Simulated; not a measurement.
Reactions of H$_{7}$N$_{3}$OSi (`N[Si](N)(N)O`).

Gas-phase electronic energies from the program, PBE0-D4/def2-TZVP geometries. CCSD(T)/CBS is the MP2 limit (def2-TZVPP, def2-QZVPP) plus CCSD(T) − MP2 in def2-TZVPP, frozen cores. This one scheme is used for every species, atoms too. DFT in def2-TZVPP. Open shells (•) are unrestricted, without spin–orbit coupling. Spin–orbit coupling would lower the free atoms: a little for O, Si. def2 core potentials past Kr. Bonds to Br, In, W are less sure, by a few kJ/mol each and by 10 to 20 or more in all where they break to atoms, as the def2 sets lack core-valence functions. Scalar relativity is left out up to krypton. One conformer a species, not always the lowest.

| reaction | MP2/CBS(def2) (kcal/mol) | PBE0-D4 (kcal/mol) | CCSD/CBS(def2) (kcal/mol) | HF/CBS(def2) (kcal/mol) | CCSD(T)/CBS(def2) (kcal/mol) |
| --- | --- | --- | --- | --- | --- |
| `N[Si](N)(N)O` → 7 H• + 3 N• + O• + Si• | 1084.6 | 1054.9 | 1050.7 | 721.2 | 1066.9 |
| `N[Si](N)(N)O` + H–F → `N[Si](N)(O)F` + NH₃ | -22.1 | -22.5 | -23.4 | -27.7 | -22.8 |
| `N[Si](N)(N)O` + `C=C` → `C=C[Si](N)(N)O` + NH₃ | 14.8 | 13.9 | 15.5 | 18.3 | 14.9 |
| `N[Si](N)(N)O` + `[SiH3][In]([Cl])[Cl]` → `N[Si](N)(O)[SiH3]` + `[NH2][In]([Cl])[Cl]` | 28.9 | 28.2 | 28.8 | 31.5 | 27.8 |
| `N[Si](N)(N)O` + HCl → `N[Si](N)(N)Cl` + H₂O | -0.4 | -0.6 | 1.2 | 2.9 | 0.9 |
| `N[Si](N)(N)O` + H₂O → `N[Si](N)(O)O` + NH₃ | -10.7 | -11.0 | -11.2 | -13.6 | -10.9 |
| `N[Si](N)(N)O` + H₂ → `N[SiH](N)N` + H₂O | 24.3 | 22.3 | 22.8 | 22.2 | 23.3 |
| `N[Si](N)(N)O` + HBr → `N[Si](N)(O)Br` + NH₃ | -12.1 | -11.7 | -10.4 | -9.6 | -10.7 |
| `N[Si](N)(N)O` + `[O]=[W]([OH])([F])=[S]` → `N[Si](N)(N)F` + `[O]=[W]([OH])([OH])=[S]` | -6.1 | -5.4 | -6.3 | -7.0 | -6.0 |
| `N[Si](N)(N)O` + `N=C(O)F` → `N[Si](N)(O)F` + `N=C(N)O` | -30.4 | -27.9 | -29.8 | -30.9 | -29.3 |

Largest T1 diagnostic: 0.023, for `[O]=[W]([OH])([OH])=[S]`.

Wall-clock times of runs on species here (2 to 12 atoms): CCSD(T)/def2-QZVPP single point (7 runs), 0.15 to 10 s each on 2 threads, plus one NVIDIA H100 GPU for one of the runs; PBE0-D4/def2-TZVP vibrational analysis (20 runs), 0.15 s to 3.6 min each on 2 to 4 threads. They ran on various AMD EPYC and Arm Neoverse processors (where recorded). Some hosts and some GPUs were shared, and the program was a development build.
